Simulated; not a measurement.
A made-up structure of CH$_{3}$BNS (charge -1), singlet:

C1  (-0.390, 1.136, 0.364)
N2  (0.534, 0.352, 0.056)
B3  (0.506, -1.017, -0.427)
S4  (2.019, -0.559, 0.307)
H5  (-1.460, 0.874, 0.292)
H6  (-0.176, 2.144, 0.747)
H7  (0.739, -1.074, -1.623)
(Å)

It is relaxed with PBE-D4/def2-SVPD and then PBE0-D4/def2-TZVPD. Atoms count as bonded within 1.22 times the sum of their covalent radii (H–H: 0.88 Å). The end point is not checked to be a true minimum.

Does its bonding change? (Judge from chemistry; the calculation decides.)

The calculation gives: Yes. Formed: none; broken: N2–S4.

Where it ends: The first stage lowers the energy by 5.17 eV in 19 steps. It ends as CH₃BNS ([CH2][N][BH][S]), total charge -1:
C1  (-0.477, 1.234, 0.281)
N2  (0.482, 0.766, -0.371)
B3  (0.978, -0.592, -0.500)
S4  (1.965, -1.400, 0.697)
H5  (-1.153, 0.617, 0.897)
H6  (-0.688, 2.314, 0.285)
H7  (0.665, -1.083, -1.572)
(Å)

Labels in which every atom is bracketed show which atoms are joined, not bond orders.

For scale, one of the runs: PBE0-D4/def2-TZVPD relaxation, 184 basis functions, launched by `dft run in.yaml --threads 2 --pin off --events-out ev --progress --plain --max-ram 4352MiB`. Hardware: 2 CPU threads of an Arm Neoverse V2, shared host. Wall time about 51 s.
